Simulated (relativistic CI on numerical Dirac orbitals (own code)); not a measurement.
**Electric-dipole transitions in Cf⁷⁴⁺**

Calculated at this level of theory: Dirac-Coulomb-Breit CI, orbitals from a KLI potential per configuration, model QED (radiative potential, 1s self-energy scaled to tabulated hydrogen-like ionisation energies), unscaled Slater integrals (own radial code, finite nucleus).

CI space (outside the closed core [Ne]): 3s²3p⁶3d⁶, 3s²3p⁵3d⁷, 3s²3p⁴3d⁸, 3s3p⁶3d⁷, 3p⁶3d⁸, 3s3p⁵3d⁸, 3s²3p⁶3d⁵4s, 3s²3p⁶3d⁵4p, 3s²3p⁴3d⁷4s, 3s²3p⁶3d⁵4d, 3s²3p⁵3d⁶4s, 3s²3p⁶3d⁵4f, 3s²3p⁶3d⁴4s², 3s3p⁶3d⁶4s, 3s²3p⁶3d⁵5s, 3s²3p⁵3d⁵4s². Levels of other configurations are missing.

| λ vac (nm) | Lower | Upper | A (s⁻¹) | gf | Branching (%) |
| --- | --- | --- | --- | --- | --- |
| 0.65900 | 3s²3p⁶3d⁶ ³H4 [18] | 3s²3p⁵3d⁷ ³F°4 [167] | 1.70e+13 | 9.99e-01 | 26.4 |
| 0.66097 | 3s²3p⁶3d⁶ ³H5 [20] | 3s²3p⁵3d⁷ ³F°4 [167] | 2.72e+13 | 1.60e+00 | 42.1 |
| 0.66107 | 3s²3p⁶3d⁶ ¹I6 [21] | 3s²3p⁵3d⁷ ³G°5 [169] | 4.03e+13 | 2.90e+00 | 58.4 |
| 0.66464 | 3s²3p⁶3d⁶ ¹G4 [24] | 3s²3p⁵3d⁷ ³D°3 [170] | 3.06e+13 | 1.42e+00 | 46.0 |
| 0.66618 | 3s²3p⁶3d⁶ ¹G4 [40] | 3s²3p⁵3d⁷ ¹G°4 [189] | 4.28e+13 | 2.56e+00 | 79.1 |
| 0.66688 | 3s²3p⁶3d⁶ ¹G4 [40] | 3s²3p⁵3d⁷ ³F°3 [188] | 3.74e+13 | 1.74e+00 | 78.2 |
| 0.66700 | 3s²3p⁶3d⁶ ³D3 [10] | 3s²3p⁵3d⁷ ³D°2 [153] | 2.71e+13 | 9.03e-01 | 45.3 |
| 0.66746 | 3s²3p⁶3d⁶ ³H6 [7] | 3s²3p⁵3d⁷ ³G°5 [150] | 3.90e+13 | 2.86e+00 | 63.2 |
| 0.66782 | 3s²3p⁶3d⁶ ³G5 [8] | 3s²3p⁵3d⁷ ³G°5 [150] | 1.71e+13 | 1.26e+00 | 27.8 |
| 0.66918 | 3s²3p⁶3d⁶ ⁵D4 [4] | 3s²3p⁵3d⁷ ³F°4 [148] | 1.88e+13 | 1.13e+00 | 33.4 |
| 0.66932 | 3s²3p⁶3d⁶ ⁵D3 [5] | 3s²3p⁵3d⁷ ³F°4 [148] | 1.55e+13 | 9.37e-01 | 27.6 |
| 0.66943 | 3s²3p⁶3d⁶ ¹G4 [12] | 3s²3p⁵3d⁷ ³F°3 [155] | 3.70e+13 | 1.74e+00 | 61.3 |
| 0.67293 | 3s²3p⁶3d⁶ ³G5 [8] | 3s²3p⁵3d⁷ ³F°4 [148] | 1.55e+13 | 9.48e-01 | 27.7 |
| 0.67573 | 3s²3p⁶3d⁶ ³F4 [27] | 3s²3p⁵3d⁷ ³G°5 [169] | 1.56e+13 | 1.17e+00 | 22.6 |
| 0.67606 | 3s²3p⁶3d⁶ ¹I6 [21] | 3s²3p⁵3d⁷ ³I°6 [164] | 2.15e+13 | 1.92e+00 | 80.0 |
| 0.71775 | 3s²3p⁵3d⁷ ⁵G°6 [30] | 3s3p⁶3d⁷ ⁵F5 [174] | 3.88e+13 | 3.29e+00 | 61.8 |
| 0.71812 | 3s²3p⁵3d⁷ ³F°4 [35] | 3s3p⁶3d⁷ ³D3 [178] | 3.74e+13 | 2.02e+00 | 59.9 |
| 0.71832 | 3s²3p⁵3d⁷ ³H°6 [47] | 3s3p⁶3d⁷ ⁵F5 [194] | 3.18e+13 | 2.71e+00 | 57.6 |
| 0.71923 | 3s²3p⁵3d⁷ ⁵G°5 [46] | 3s3p⁶3d⁷ ⁵F4 [193] | 3.48e+13 | 2.43e+00 | 59.8 |
| 0.72187 | 3s²3p⁵3d⁷ ³I°7 [52] | 3s3p⁶3d⁷ ³H6 [196] | 2.23e+13 | 2.26e+00 | 45.3 |
| 0.72406 | 3s²3p⁵3d⁷ ³G°5 [31] | 3s3p⁶3d⁷ ⁵F5 [174] | 1.76e+13 | 1.52e+00 | 28.1 |
| 0.73257 | 3s²3p⁵3d⁷ ³F°4 [38] | 3s3p⁶3d⁷ ³F4 [177] | 2.09e+13 | 1.52e+00 | 34.0 |
| 1.5100 | 3s²3p⁶3d⁶ ³P2 [2] | 3s²3p⁵3d⁷ ³P°1 [45] | 4.39e+12 | 4.50e-01 | 61.1 |
| 1.5192 | 3s²3p⁶3d⁶ ⁵D4 [4] | 3s²3p⁵3d⁷ ³F°3 [69] | 2.73e+12 | 6.61e-01 | 48.9 |
| 1.5229 | 3s²3p⁶3d⁶ ⁵D3 [5] | 3s²3p⁵3d⁷ ⁵D°2 [67] | 3.42e+12 | 5.95e-01 | 55.9 |
| 1.5250 | 3s²3p⁶3d⁶ ³F4 [1] | 3s²3p⁵3d⁷ ³D°3 [41] | 6.43e+12 | 1.57e+00 | 90.9 |
| 1.5263 | 3s²3p⁶3d⁶ ⁵D4 [4] | 3s²3p⁵3d⁷ ³G°3 [66] | 3.19e+12 | 7.80e-01 | 61.0 |
| 1.5290 | 3s²3p⁶3d⁶ ³G5 [8] | 3s²3p⁵3d⁷ ³F°4 [71] | 5.65e+12 | 1.78e+00 | 81.9 |
| 1.5296 | 3s²3p⁶3d⁶ ³H6 [7] | 3s²3p⁵3d⁷ ³G°5 [70] | 5.66e+12 | 2.18e+00 | 80.8 |
| 1.5426 | 3s²3p⁶3d⁶ ³H4 [18] | 3s²3p⁵3d⁷ ³G°3 [94] | 4.15e+12 | 1.04e+00 | 66.9 |
| 1.5531 | 3s²3p⁶3d⁶ ³F3 [14] | 3s²3p⁵3d⁷ ³D°2 [80] | 4.07e+12 | 7.35e-01 | 61.8 |
| 1.5563 | 3s²3p⁶3d⁶ ¹I6 [21] | 3s²3p⁵3d⁷ ¹H°5 [95] | 5.26e+12 | 2.10e+00 | 85.4 |
| 1.5588 | 3s²3p⁶3d⁶ ³F4 [27] | 3s²3p⁵3d⁷ ³D°3 [101] | 4.91e+12 | 1.25e+00 | 84.2 |
| 1.5597 | 3s²3p⁶3d⁶ ¹G4 [12] | 3s²3p⁵3d⁷ ³F°3 [78] | 3.87e+12 | 9.87e-01 | 74.2 |
| 1.5606 | 3s²3p⁶3d⁶ ³H5 [20] | 3s²3p⁵3d⁷ ³G°4 [93] | 4.20e+12 | 1.38e+00 | 74.6 |
| 1.5611 | 3s²3p⁶3d⁶ ³F4 [1] | 3s²3p⁵3d⁷ ³F°4 [38] | 5.19e+12 | 1.71e+00 | 98.2 |
| 1.5786 | 3s²3p⁶3d⁶ ¹G4 [12] | 3s²3p⁵3d⁷ ¹G°4 [73] | 2.58e+12 | 8.69e-01 | 61.1 |
| 1.5818 | 3s²3p⁶3d⁶ ³P2 [2] | 3s²3p⁵3d⁷ ³D°3 [39] | 1.66e+12 | 4.36e-01 | 92.8 |
| 1.5825 | 3s²3p⁵3d⁷ ³F°4 [38] | 3s²3p⁴3d⁸ ³F4 [112] | 5.96e+12 | 2.01e+00 | 61.9 |
| 1.5914 | 3s²3p⁶3d⁶ ⁵D3 [5] | 3s²3p⁵3d⁷ ³D°3 [57] | 3.23e+12 | 8.58e-01 | 90.4 |
| 1.5984 | 3s²3p⁶3d⁶ ³H6 [7] | 3s²3p⁵3d⁷ ³H°6 [61] | 3.20e+12 | 1.59e+00 | 96.0 |
| 1.6013 | 3s²3p⁶3d⁶ ⁵D4 [4] | 3s²3p⁵3d⁷ ³F°4 [55] | 2.10e+12 | 7.28e-01 | 79.2 |
| 1.6031 | 3s²3p⁶3d⁶ ³P2 [2] | 3s²3p⁵3d⁷ ³P°2 [36] | 2.84e+12 | 5.48e-01 | 97.3 |
| 1.6199 | 3s²3p⁶3d⁶ ³G5 [8] | 3s²3p⁵3d⁷ ³H°5 [56] | 1.68e+12 | 7.26e-01 | 67.0 |
| 1.6675 | 3s²3p⁶3d⁶ ³F4 [1] | 3s²3p⁵3d⁷ ³G°5 [31] | 9.16e+11 | 4.20e-01 | 92.7 |

Terms are leading LS components. Brackets give the number of a level in order of energy, since labels repeat. The list gives strong lines, with weight on those to low levels, without lines whose two gauges differ by over a factor of 2.5, among the lowest 200 of 2758 levels, so that lines to higher ones, which can be the strongest, are missing. Levels whose partners in the same complex of configurations lie outside the list can be far off, and so can their lines. Rates are taken at the computed energies, electric ones in the length gauge.

At this charge energies of transitions that change n are usually good to better than 1 %, and those within a shell (Δn = 0) to a few per cent.

LS names give the leading component of a level, which can be under half, so a name can repeat, a term be missing and a line seem to break the LS rules.

Run time: the calculation behind this took 2.2 s (wall time) on one thread (processor not recorded).
